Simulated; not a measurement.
`C[O][Sn]([F])([F])[O]C` + GeH₄ → `C[O][Sn]([F])([F])[GeH3]` + CH₃OH at 600 K and 1 bar (formal exchange of groups at the Sn–O bond).

Isolated molecules relaxed with PBE0-D4/def2-TZVP; ΔE leaves out vibrations. CBS: MP2 limit from def2 TZ/QZ plus the TZ coupled-cluster correction, frozen cores. This one scheme is used for every species. def2 core potentials past Kr. For Ge, Sn outer-core shells are correlated without core-valence functions, which leaves a few kJ/mol of doubt a bond. Scalar relativity is left out up to krypton. Each species was taken in one conformer, which may not be the lowest.

```csv
species,CCSD(T)/CBS energy (Eh),H − E (kJ/mol),S (J/(mol·K))
`C[O][Sn]([F])([F])[O]C`,-643.74560,313.0,573.3
GeH₄,-2078.49493,105.8,256.4
`C[O][Sn]([F])([F])[GeH3]`,-2606.64402,265.3,582.5
CH₃OH,-115.61712,163.6,277.3
```

H − E and S are ideal-gas, rigid-rotor, harmonic terms from PBE0-D4/def2-TZVP, for one conformer and one mirror image of each species. 1 Eh = 2625.50 kJ/mol, R = 8.31446 J/(mol·K).

Q: By hand: ΔE, ΔH, ΔS and ΔG.

A: ΔE = (-2606.64402) + (-115.61712) − (-643.74560) − (-2078.49493) = -0.02061 Eh = -54.1 kJ/mol. Δ(H − E) = 265.3 + 163.6 − 313.0 − 105.8 = 10.1, so ΔH = -44.0 kJ/mol. ΔS = 582.5 + 277.3 − 573.3 − 256.4 = 30.1 J/(mol·K). ΔG = -44.0 − 600 × (30.1)/1000 = -62.1 kJ/mol.

Q: By hand: the equilibrium constant, and the temperature at which ΔG would vanish if ΔH and ΔS stayed fixed.

A: log₁₀ K = −ΔG/(RT ln 10) = 5.4. ΔH and −TΔS have one sign here, so there is no such temperature.

TΔS isn't small against ΔH here. A doubt of 5 kJ/mol in ΔE shifts log₁₀ K by 0.4 here. Other conformers and mirror images would add mixing entropy, several J/(mol·K) or more a flexible species. Modes under 60 cm⁻¹, often nearly free rotors, make the harmonic entropy too high. These are equilibria of isolated gas molecules and say nothing of rates. Largest T1 diagnostic: 0.015 (customary marks: 0.02 for closed shells, 0.045 for open ones).

Wall times of runs on species here (5 to 13 atoms): PBE0-D4/def2-TZVP relaxation (4 runs), 2.5 to 69 s each on 2 to 3 threads, plus one NVIDIA H100 GPU for 2 of the runs; PBE0-D4/def2-TZVP vibrational analysis (4 runs), 17 s to 2.6 min each on 2 to 3 threads, plus one NVIDIA H100 GPU for 2 of the runs. The processor was AMD EPYC 7R13 (where recorded). Some hosts and some GPUs were shared, so the times are rough. The program was a development build.
